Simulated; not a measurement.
Polarisability of neutral bohrium, [Rn] 5f14 6d5 7s2, at imaginary frequency. Calculated with a radial shooting solver on a logarithmic mesh with Libxc functionals: non-relativistic Kohn-Sham, LDA (Slater exchange, VWN5 correlation), spin-polarised, spherical densities, point nucleus; open shells are filled with parallel spins first (spin-orbit coupling, left out, can overturn this in heavy ions); relativity is left out, which matters for an element this heavy. Response by self-consistent Sternheimer equations with the Hartree and adiabatic LDA kernel.

w (hartree),alpha1(iw) (bohr^3)
0.00266,109.1
0.0143,107.9
0.0360,102.1
0.0697,87.87
0.118,67.12
0.186,46.68
0.280,31.05
0.413,20.42
0.605,13.35
0.892,8.538
1.35,5.194
2.12,2.899
3.59,1.420
6.94,0.5537
17.5,0.1278

Static values: alpha1 = 109.1 bohr^3 (16.17 angstrom^3; uncoupled 222.6). C6 = 1501, triple-dipole C9 = 111800 atomic units. One-pole (London) frequency 4 C6 / (3 alpha1^2) = 0.168 hartree, against 0.149 for minus the highest occupied eigenvalue. The dipole shielding factor is 1.000, as the force sum rule N/Z = 1.000 demands. Recommended static value: 38 bohr^3 (Schwerdtfeger and Nagle, 2023 table).

The run behind this took 6.9 s of wall time on one thread (processor not recorded).
